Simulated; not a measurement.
Reactions of CH4BFOSi, SMILES `O=CB(F)[SiH3]`.

Program: an electronic-structure code. Geometries: PBE0-D4/def2-TZVP. ΔE: electronic, gas phase. CCSD(T)/CBS is the MP2 limit (def2-TZVPP, def2-QZVPP) plus CCSD(T) − MP2 in def2-TZVPP, frozen cores. This one scheme is used for every species. Functionals use def2-TZVPP. For Ga, Se outer-core shells are correlated without core-valence functions, which leaves a few kJ/mol of doubt a bond. Scalar relativity is left out up to krypton. Each species was taken in one conformer, which may not be the lowest. Close contacts that the SMILES don't draw, and that count in the energies: B···O 1.95 Å in `O=CB[SiH2]F`.

| reaction | r2SCAN-D4 (kJ/mol) | MP2/CBS(def2) (kJ/mol) | B2PLYP (kJ/mol) | CCSD(T)/CBS(def2) (kJ/mol) |
| --- | --- | --- | --- | --- |
| `O=CB(F)[SiH3]` → `FB1OC[SiH2]1` | -162 | -168 | -148 | -156 |
| `O=CB(F)[SiH3]` + `CNBF` → `CNB(F)[SiH3]` + `O=CBF` | 3 | 1 | 2 | 2 |
| `O=CB(F)[SiH3]` → `F[SiH]1BCO1` | -100 | -119 | -90 | -102 |
| `O=CB(F)[SiH3]` + `S=CS` → `O=CSC=S` + `FB[SiH3]` | -19 | -12 | -10 | -5 |
| `O=CB(F)[SiH3]` + H₂ → `O=CB[SiH3]` + H–F | 104 | 105 | 110 | 107 |
| `O=CB(F)[SiH3]` + `CC(N)N` → `CC(N)N[SiH3]` + `O=CBF` | -61 | -76 | -69 | -66 |
| `O=CB(F)[SiH3]` + H₂ → `O=CBF` + SiH₄ | -36 | -43 | -49 | -42 |
| `O=CB(F)[SiH3]` → `O=CB[SiH2]F` | -7 | -6 | 3 | 3 |
| `O=CB(F)[SiH3]` + `[OH][GaH][F]` → `O=CB(O)[SiH3]` + `[F][GaH][F]` | -48 | -43 | -45 | -42 |
| `O=CB(F)[SiH3]` + H₂Se → `FB([SiH3])[SeH]` + `C=O` | -91 | -95 | -86 | -87 |

Largest T1 diagnostic: 0.021, for `O=CB[SiH3]`.

Wall times of runs on species here (2 to 15 atoms): PBE0-D4/def2-TZVPP single point (22 runs), 0.05 to 6 s each; PBE0-D4/def2-TZVP vibrational analysis (19 runs), 0.15 s to 3.7 min each. They ran on 2 to 4 threads of various AMD EPYC, Arm Neoverse and Intel Xeon processors (where recorded). Some hosts were shared, so the times are rough. The program was a development build.
